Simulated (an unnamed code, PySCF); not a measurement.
C4H10AlN, singlet, geometry from GFN2-xTB (such geometries of metal compounds can be far from the true shape). Base run: CASSCF(4,6)/STO-3G (PySCF).

The PySCF input:
```python
from pyscf import gto, scf, mcscf
import numpy

mol = gto.Mole()
mol.atom = '''
    Al   -0.016589    0.052258    0.433732
    C     0.390777    0.488654   -1.488348
    C     0.942890    1.909675   -1.670979
    H    -0.506881    0.377734   -2.112548
    H     1.114044   -0.224496   -1.907933
    H     1.863685    2.040100   -1.103839
    H     0.225716    2.649178   -1.316884
    H     1.158504    2.121900   -2.719537
    C    -0.818303   -1.703148    0.894285
    C    -1.083360   -2.601941   -0.052255
    H    -1.060565   -1.978862    1.922923
    H    -1.519507   -3.574142    0.146531
    H    -0.869051   -2.396576   -1.092828
    N     0.332178    1.219816    1.729513
    H     0.729593    2.145668    1.627254
    H     0.162852    1.062002    2.715546
'''
mol.basis = 'sto-3g'
mol.charge = 0
mol.spin = 0
mol.verbose = 3
mol.build()

mf = scf.RHF(mol)
mf.kernel()
mc = mcscf.CASSCF(mf, 6, 4)
mc.fix_spin_(ss=0.0)
mc.kernel()
occ = numpy.linalg.eigvalsh(mc.fcisolver.make_rdm1(mc.ci, mc.ncas, mc.nelecas))[::-1]
ss = mc.fcisolver.spin_square(mc.ci, mc.ncas, mc.nelecas)[0]
print('natural occupations', occ.round(4), ' <S^2>', round(ss, 4))
```

Programs used: unnamed code, PySCF; a row that names a program was run with it.

Variants of this job, named by their change:

| change | ΔE vs base (kcal/mol) | natural occupations | <S^2> of the state | outcome |
|---|---|---|---|---|
| base | 0.000 | 1.98 1.89 0.11 0.02 0.00 0.00 | 0.00 | converged |
| active space = 2 electrons, 3 orbitals | 16.78 | 1.88 0.12 0.00 | 0.00 | converged |
| active space = 6 electrons, 5 orbitals | ? | ? | 0.00 | converged |
| code = unnamed | 0.010 | - | - | converged |
| active space = 2 electrons, 2 orbitals | 17.08 | 1.88 0.12 | 0.00 | converged |
| solver = newton | 0.292 | 1.98 1.89 0.11 0.02 0.00 0.00 | 0.00 | converged |
| active space = 6 electrons, 4 orbitals | - | - | - | not converged |
| state_average = 2 states | ? | - | - | converged |
| active space = 10 electrons, 8 orbitals | -0.288 | 2.00 2.00 1.99 1.98 1.88 0.12 0.03 0.01 | 0.00 | converged |
| fix_spin_ = off | 0.000 | 1.98 1.89 0.11 0.02 0.00 0.00 | 0.00 | converged |
| correction = SC-NEVPT2 | ? | 1.98 1.89 0.11 0.02 0.00 0.00 | 0.00 | converged |

**Question.** Some entries are withheld; supply them.

**Answer.** 
- active space = 6 electrons, 5 orbitals, ΔE vs base (kcal/mol): 5.85
- active space = 6 electrons, 5 orbitals, natural occupations: 2.00 1.98 1.88 0.12 0.02
- state_average = 2 states, ΔE vs base (kcal/mol): 7.31
- correction = SC-NEVPT2, ΔE vs base (kcal/mol): -151.8

Active orbitals are taken around the Fermi level unless the row says otherwise; CASSCF can end in different local minima, and two programs can end on different orbitals. State-averaged rows give the lowest state.
